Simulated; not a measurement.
Reactions of C$_{3}$H$_{6}$AlNO, SMILES `[CH3][Al]([CH3])[N]=C=O`.

Calculated with an electronic-structure code (gas phase, PBE0-D4/def2-TZVP geometries, no zero-point term in ΔE). CCSD(T)/CBS is the MP2 limit (def2-TZVPP, def2-QZVPP) plus CCSD(T) − MP2 in def2-TZVPP, frozen cores. This one scheme is used for every species. Functionals use def2-TZVPP. Elements past krypton have def2 core potentials. For Ga, Ge, In, Se outer-core shells are correlated without core-valence functions, which leaves a few kJ/mol of doubt a bond. Scalar relativity is left out up to krypton. One conformer a species, not always the lowest.

```csv
reaction,ωB97M-V (kJ/mol),CCSD/CBS(def2) (kJ/mol),CCSD(T)/CBS(def2) (kJ/mol)
`[CH3][Al]([CH3])[N]=C=O` + `[F][Al]([Cl])[SeH]` → `[CH3][Al]([CH3])[SeH]` + `O=C=[N][Al]([F])[Cl]`,6,5,5
`[CH3][Al]([CH3])[N]=C=O` + `OC[SiH2]F` → `[CH3][Al]([CH3])[CH2]O` + `O=C=N[SiH2]F`,67,68,68
`[CH3][Al]([CH3])[N]=C=O` + `CC(C)S` → `CC(C)[S][Al]([CH3])[CH3]` + `N=C=O`,40,44,38
`[CH3][Al]([CH3])[N]=C=O` + `[CH3][GaH][CH2]F` → `[CH3][Al]([CH3])[CH2]F` + `[CH3][GaH][N]=C=O`,54,55,55
`[CH3][Al]([CH3])[N]=C=O` + `BN[SiH](C)Cl` → `B[NH][Al]([CH3])[CH3]` + `C[SiH](Cl)N=C=O`,26,27,26
`[CH3][Al]([CH3])[N]=C=O` → `C=C1[NH][AlH][CH2]O1`,239,239,239
`[CH3][Al]([CH3])[N]=C=O` + H₂O → `[CH3][Al]([CH3])[OH]` + `N=C=O`,12,18,16
`[CH3][Al]([CH3])[N]=C=O` + `[NH2][GeH]([F])[Cl]` → `[CH3][Al]([CH3])[NH2]` + `O=C=[N][GeH]([F])[Cl]`,35,36,34
`[CH3][Al]([CH3])[N]=C=O` + `OB(O)O[SiH3]` → `[CH3][Al]([CH3])[O]B(O)O` + `O=C=N[SiH3]`,8,9,9
`[CH3][Al]([CH3])[N]=C=O` + `[NH2][In]([NH2])[OH]` → `C[O][In]([NH2])[NH2]` + `[CH3][AlH][N]=C=O`,110,110,111
```

Largest T1 diagnostic: 0.018, for `N=C=O`.

Wall-clock times of runs on species here (3 to 20 atoms): PBE0-D4/def2-TZVPP single point (28 runs), 0.2 to 11 s each on 2 to 4 threads, plus one NVIDIA H100 GPU for 2 of the runs; PBE0-D4/def2-TZVP vibrational analysis (23 runs), 0.8 s to 7.2 min each on 2 to 4 threads. They ran on various AMD EPYC, Arm Neoverse and Intel Xeon processors (where recorded). Some hosts and some GPUs were shared with other jobs. The program was a development build.
